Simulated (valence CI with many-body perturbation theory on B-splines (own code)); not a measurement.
## Cm81+: electric-dipole lines

Calculated by configuration interaction combined with many-body perturbation theory (CI+MBPT): five valence electrons over a frozen Dirac-Fock core [Ne], radial functions for each j: 11 s, 11 p, 10 d, 8 f, 5 g, 2 h, with the one-electron correlation potential Σ1, the two-electron term Σ2, the three-electron term Σ3, Breit, model QED; selected CI, second order for the rest, scaled by the run's own slope (own B-spline code, finite nucleus).

The last digits are not significant, and no measured levels were compared; by estimate large intervals hold to a few tenths of a per cent, small ones and those within an open d or f shell to about a per cent. Among the levels kept, up to 3400 cm⁻¹ of a level comes from second order outside the variational space, and about a tenth of that is noise between levels of different J, which matters for small intervals.

Lines 151 to 200 of 596 in falling wavelength, among levels below 3657.7 eV, chosen from the strongest by gf and those to the six lowest levels. Wavelengths and rates use the calculated energies. Electric multipoles are in the length gauge, E1 and E2 with the static RPA response of the core. Weak lines are less certain than strong ones. Lines between different terms over intervals too small for the method are left out, as are lines whose strength nearly cancels. The highest levels of a list are the least certain.

Levels are named by their leading jj configuration (3d3/2^4 stands for four electrons in 3d with j = 3/2), which in mixed levels can hold well under half, so a name can repeat and another be missing. Letters in brackets count levels of one name in rising energy.

| λ vac (Å) | Upper | Lower | A (s⁻¹) | log gf | Branch % |
| --- | --- | --- | --- | --- | --- |
| 19.99 | (3s 3p1/2^2 3d3/2 3d5/2) J=5/2 [a] | (3s 3p1/2^2 3p3/2 3d3/2) J=3/2 [a] | 8.98e+11 | -0.49 | 75.0 |
| 19.99 | (3s^2 3p1/2 3d3/2 3d5/2) J=3/2 [b] | (3s^2 3p1/2 3p3/2 3d3/2) J=1/2 [b] | 8.62e+11 | -0.69 | 1.5 |
| 19.99 | (3s 3p1/2 3p3/2^2 3d5/2) J=3/2 [a] | (3s 3p1/2 3p3/2^3) J=3/2 [a] | 9.79e+11 | -0.63 | 9.5 |
| 19.98 | (3s 3p1/2^2 3p3/2 3d5/2) J=7/2 [a] | (3s 3p1/2^2 3p3/2^2) J=5/2 | 1.18e+12 | -0.25 | 70.5 |
| 19.96 | (3s 3p1/2^2 3p3/2 3d5/2) J=3/2 [b] | (3s 3p1/2^2 3p3/2^2) J=1/2 | 8.31e+11 | -0.70 | 12.0 |
| 19.94 | (3s 3p1/2 3p3/2^2 3d5/2) J=3/2 [d] | (3s 3p1/2 3p3/2^3) J=3/2 [b] | 1.38e+12 | -0.48 | 5.4 |
| 19.93 | (3s^2 3p1/2 3d3/2 3d5/2) J=3/2 [a] | (3s^2 3p1/2 3p3/2 3d3/2) J=1/2 [a] | 4.41e+11 | -0.98 | 22.5 |
| 19.91 | (3s^2 3p1/2 3d3/2 3d5/2) J=5/2 [b] | (3s^2 3p1/2 3p3/2 3d3/2) J=5/2 [a] | 4.01e+11 | -0.84 | 10.7 |
| 19.91 | (3s^2 3p3/2 3d3/2 3d5/2) J=1/2 [b] | (3s^2 3p3/2^2 3d3/2) J=3/2 [b] | 1.27e+12 | -0.82 | 4.3 |
| 19.90 | (3s 3p1/2 3p3/2^2 3d5/2) J=5/2 [b] | (3s 3p1/2 3p3/2^3) J=3/2 [a] | 9.31e+11 | -0.48 | 8.7 |
| 19.90 | (3s 3p1/2 3p3/2^2 3d5/2) J=5/2 [d] | (3s 3p1/2 3p3/2^3) J=5/2 | 1.11e+12 | -0.40 | 13.4 |
| 19.89 | (3s^2 3p1/2 3p3/2 3d5/2) J=7/2 [b] | (3s^2 3p1/2 3p3/2^2) J=5/2 | 1.94e+12 | -0.04 | 99.9 |
| 19.86 | (3s^2 3p1/2 3d3/2 3d5/2) J=5/2 [a] | (3s^2 3p1/2 3p3/2 3d3/2) J=3/2 [a] | 1.43e+12 | -0.29 | 47.4 |
| 19.86 | (3s^2 3p3/2 3d3/2 3d5/2) J=5/2 [d] | (3s^2 3p3/2^2 3d3/2) J=3/2 [b] | 1.15e+12 | -0.39 | 2.9 |
| 19.83 | (3s 3p1/2^2 3d5/2^2) J=5/2 | (3s 3p1/2^2 3p3/2 3d5/2) J=7/2 [a] | 2.33e+11 | -1.08 | 9.7 |
| 19.82 | (3s^2 3p1/2 3d5/2^2) J=1/2 | (3s^2 3p1/2 3p3/2 3d5/2) J=1/2 | 8.02e+11 | -1.02 | 27.1 |
| 19.81 | (3s 3p1/2^2 3d3/2 3d5/2) J=9/2 | (3s 3p1/2^2 3p3/2 3d3/2) J=7/2 | 1.13e+12 | -0.18 | 88.5 |
| 19.80 | (3s 3p1/2^2 3d3/2 3d5/2) J=3/2 [a] | (3s 3p1/2^2 3p3/2 3d3/2) J=1/2 [a] | 8.14e+11 | -0.72 | 63.9 |
| 19.79 | (3s^2 3p3/2^2 3d5/2) J=3/2 | (3s^2 3p3/2^3) J=3/2 | 2.01e+12 | -0.33 | 82.7 |
| 19.79 | (3s^2 3p3/2 3d3/2 3d5/2) J=3/2 [b] | (3s^2 3p3/2^2 3d3/2) J=1/2 | 2.50e+11 | -1.23 | 0.7 |
| 19.78 | (3s 3p1/2^2 3d5/2^2) J=1/2 | (3s 3p1/2^2 3p3/2 3d5/2) J=3/2 [b] | 1.38e+12 | -0.79 | 49.6 |
| 19.78 | (3s^2 3p1/2 3d3/2 3d5/2) J=1/2 | (3s^2 3p1/2 3p3/2 3d3/2) J=1/2 [a] | 1.12e+12 | -0.88 | 72.8 |
| 19.75 | (3s^2 3p3/2 3d3/2 3d5/2) J=5/2 [c] | (3s^2 3p3/2^2 3d3/2) J=3/2 [a] | 1.50e+12 | -0.28 | 3.0 |
| 19.74 | (3s^2 3p1/2 3d5/2^2) J=9/2 | (3s^2 3p1/2 3p3/2 3d5/2) J=9/2 | 6.13e+11 | -0.45 | 28.4 |
| 19.70 | (3s 3p1/2 3p3/2^2 3d5/2) J=5/2 [f] | (3s 3p1/2 3p3/2^3) J=3/2 [b] | 1.99e+12 | -0.16 | 6.6 |
| 19.70 | (3s^2 3p1/2 3d5/2^2) J=1/2 | (3s^2 3p1/2 3p3/2 3d5/2) J=3/2 [b] | 2.06e+12 | -0.62 | 69.6 |
| 19.68 | (3s^2 3p1/2 3d3/2 3d5/2) J=7/2 [b] | (3s^2 3p1/2 3p3/2 3d3/2) J=5/2 [b] | 1.25e+12 | -0.24 | 2.6 |
| 19.67 | (3s 3p1/2 3p3/2^2 3d5/2) J=7/2 [e] | (3s 3p1/2 3p3/2^3) J=5/2 | 2.04e+12 | -0.02 | 14.4 |
| 19.67 | (3s^2 3p3/2 3d3/2 3d5/2) J=7/2 [c] | (3s^2 3p3/2^2 3d3/2) J=5/2 | 1.95e+12 | -0.04 | 4.4 |
| 19.66 | (3s 3p1/2^2 3d3/2 3d5/2) J=3/2 [a] | (3s 3p1/2^2 3p3/2 3d3/2) J=3/2 [a] | 2.77e+11 | -1.19 | 21.8 |
| 19.65 | (3s^2 3p1/2 3d5/2^2) J=3/2 | (3s^2 3p1/2 3p3/2 3d5/2) J=5/2 [a] | 3.77e+11 | -1.06 | 13.4 |
| 19.64 | (3s 3p1/2^2 3d5/2^2) J=1/2 | (3s 3p1/2^2 3p3/2 3d5/2) J=1/2 | 7.14e+11 | -1.08 | 25.6 |
| 19.60 | (3s 3p1/2 3p3/2^2 3d5/2) J=3/2 [b] | (3s 3p1/2 3p3/2^3) J=3/2 [a] | 7.61e+11 | -0.76 | 7.2 |
| 19.59 | (3s 3p1/2 3p3/2^2 3d5/2) J=3/2 [e] | (3s 3p1/2 3p3/2^3) J=1/2 | 1.85e+12 | -0.37 | 8.0 |
| 19.58 | (3s^2 3p1/2 3p3/2 3d5/2) J=5/2 [b] | (3s^2 3p1/2 3p3/2^2) J=3/2 | 1.98e+12 | -0.17 | 82.0 |
| 19.58 | (3s^2 3p3/2^2 3d5/2) J=5/2 [b] | (3s^2 3p3/2^3) J=3/2 | 2.81e+12 | -0.01 | 95.8 |
| 19.58 | (3s^2 3p3/2 3d3/2 3d5/2) J=3/2 [c] | (3s^2 3p3/2^2 3d3/2) J=1/2 | 1.42e+12 | -0.49 | 2.4 |
| 19.57 | (3s^2 3p1/2 3d5/2^2) J=5/2 | (3s^2 3p1/2 3p3/2 3d5/2) J=5/2 [a] | 1.40e+12 | -0.32 | 55.2 |
| 19.54 | (3s 3p1/2 3p3/2^2 3d5/2) J=5/2 [e] | (3s 3p1/2 3p3/2^3) J=5/2 | 7.61e+11 | -0.58 | 5.1 |
| 19.54 | (3s 3p1/2^2 3d5/2^2) J=5/2 | (3s 3p1/2^2 3p3/2 3d5/2) J=5/2 | 1.37e+12 | -0.33 | 56.6 |
| 19.50 | (3s^2 3p1/2 3d5/2^2) J=3/2 | (3s^2 3p1/2 3p3/2 3d5/2) J=3/2 [a] | 1.60e+12 | -0.44 | 57.1 |
| 19.50 | (3s^2 3p1/2 3p3/2 3d5/2) J=3/2 [b] | (3s^2 3p1/2 3p3/2^2) J=5/2 | 1.80e+11 | -1.39 | 12.9 |
| 19.48 | (3s 3p1/2^2 3d5/2^2) J=3/2 | (3s 3p1/2^2 3p3/2 3d5/2) J=3/2 [a] | 8.74e+11 | -0.70 | 35.0 |
| 19.44 | (3s 3p1/2^2 3d3/2 3d5/2) J=7/2 [b] | (3s 3p1/2^2 3p3/2 3d3/2) J=7/2 | 1.47e+11 | -1.18 | 11.4 |
| 19.43 | (3s^2 3p3/2 3d3/2 3d5/2) J=3/2 [c] | (3s^2 3p3/2^2 3d3/2) J=3/2 [a] | 6.32e+11 | -0.84 | 1.1 |
| 19.41 | (3s^2 3p3/2 3d3/2 3d5/2) J=5/2 [c] | (3s^2 3p3/2^2 3d3/2) J=5/2 | 5.97e+11 | -0.69 | 1.2 |
| 19.40 | (3s 3p1/2 3p3/2^2 3d5/2) J=5/2 [c] | (3s 3p1/2 3p3/2^3) J=3/2 [a] | 1.11e+12 | -0.43 | 7.1 |
| 19.39 | (3s 3p1/2^2 3d5/2^2) J=9/2 | (3s 3p1/2^2 3p3/2 3d5/2) J=9/2 | 5.92e+11 | -0.48 | 27.7 |
| 19.38 | (3s 3p1/2^2 3p3/2 3d5/2) J=7/2 [b] | (3s 3p1/2^2 3p3/2^2) J=5/2 | 5.82e+11 | -0.58 | 6.1 |
| 19.38 | (3s^2 3p1/2 3d5/2^2) J=7/2 | (3s^2 3p1/2 3p3/2 3d5/2) J=7/2 [a] | 6.91e+11 | -0.51 | 26.3 |

The calculation behind this took 2.4 min of wall time on one thread of Arm Neoverse V1. The host was shared with other jobs.
